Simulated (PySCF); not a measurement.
**A series of related compounds**

GIAO PBE0/pcSseg-1 with x2c-TZVPall-2c (s decontracted) on the heavy atoms, X2C, PBE0-D3(BJ)/def2-SVP geometries, gas phase, PySCF. M is the heaviest atom of each compound, L the lightest kind of atom bonded to it; the spin change is spin–orbit less spin-free X2C; one conformer each, equivalent atoms averaged; a dash stands where the basis or a missing run makes a value unusable.

Known, with spin–orbit coupling:
```tsv
compound	M	σ(M), ppm	L	σ(L), ppm	spin change at L, ppm	size of Vzz(M), au	ρ(M) less the first compound's, bohr⁻³
trans-Hf(NCMe)2F4	Hf	8489	N	3.7	-6.9	5.45	–
```

Task: Fill in the table for: trans-Hf(PH3)2F4; HfF4(en).

Result: 
| compound | M | σ(M), ppm | L | σ(L), ppm | spin change at L, ppm | size of Vzz(M), au | ρ(M) less the first compound's, bohr⁻³ |
| --- | --- | --- | --- | --- | --- | --- | --- |
| trans-Hf(PH3)2F4 | Hf | 8219 | F | 71.9 | -2.7 | 5.54 | +2.4 |
| HfF4(en) | Hf | 8462 | N | 208.1 | -4.4 | 2.21 | +2.8 |

Run times: 6 timed runs behind this (inputs of 13 to 17 atoms) took 2.7 to 23 min of wall time each (median 8.8 min), on one thread of various Arm Neoverse processors. The hosts were shared, so the times are rough.
